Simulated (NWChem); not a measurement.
```tsv
	SMILES	formula	geometry optimised at
A	[OH][Ga]([F])[Br]	GaHOBrF	PBE0/def2-SVP
B	[OH][In]([F])[Br]	InHOBrF	PBE0/def2-SVP
C	C[O][Be][F]	CH3BeFO	PBE0/def2-SVP
D	[OH][Al]([F])[Br]	AlHOBrF	PBE0/def2-SVP
```

Task: Rank by lowest singlet excitation energy, lowest first, as NWChem gives it at B3LYP/def2-SVPD, TDA; def2 core potentials past Kr. Flexible species stand in one conformer each, which need not be the lowest.

Result: B (4.44 eV), A (5.49 eV), D (6.02 eV), C (6.80 eV)
